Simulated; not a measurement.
The numbers below are computed, except where a source is named.
All-electron atom: Sr2+ in [Ar] 3d10 4s2 4p5 4d1 (not the ground configuration).

Level of theory: scalar-relativistic Kohn-Sham, PBE, spin-polarised, spherical densities, finite nucleus; open shells are filled with parallel spins first (spin-orbit coupling, left out, can overturn this in heavy ions); Fermi nuclear charge, rms radius 4.224 fm (a radial shooting solver on a logarithmic mesh with Libxc functionals).

Energy parts (eV):
| part | energy |
|---|---|
| total | -86477.769 |
| kinetic | 88681.063 |
| electron-nucleus | -207643.262 |
| Hartree | 35326.947 |
| exchange-correlation | -2842.517 |

Orbitals (lengths in bohr, moments of r in powers of bohr; r(90%) holds 90 % of the orbital's charge):
orbital	occ.	eigenvalue (eV)	<r^4>	r(90%)
1s up	1	-15955.76	0.00001103	0.0701
1s down	1	-15955.66	0.00001103	0.0701
2s up	1	-2176.185	0.002122	0.267
2s down	1	-2176.057	0.002121	0.267
2p up	3	-1935.755	0.001528	0.245
2p down	3	-1935.603	0.001528	0.245
3s up	1	-351.8279	0.1211	0.730
3s down	1	-351.6592	0.1209	0.729
3p up	3	-274.2109	0.1397	0.757
3p down	3	-274.0230	0.1394	0.757
3d up	5	-146.0527	0.1863	0.807
3d down	5	-145.8224	0.1847	0.806
4s up	1	-58.1140	6.334	1.96
4s down	1	-56.5458	6.293	1.96
4p up	3	-39.6426	11.26	2.26
4p down	2	-37.9822	11.36	2.27
4d up	1	-15.4337	69.35	3.59
4d down	0	-13.9267	75.43	3.66
5s up	0	-14.8761	254.9	4.94
5s down	0	-13.7857	255.6	4.93
5p up	0	-10.9790	516.6	5.90

The highest occupied level is 4d up at -15.434 eV. The electron density at the nucleus is 6.198e+04 e/bohr^3 (large components only). Summed over all electrons, <r^2> = 29.13 bohr^2, which gives a Langevin (diamagnetic) susceptibility term of -23.1 x 10^-6 cm^3/mol. The spin density at the nucleus is -1.145 e/bohr^3 (1s -0.238, 2s -0.043, 3s 0.173, 4s -1.037). Spin moment in Bohr magnetons: 2.

Cost: the run behind this took 0.21 s on one thread (processor not recorded).
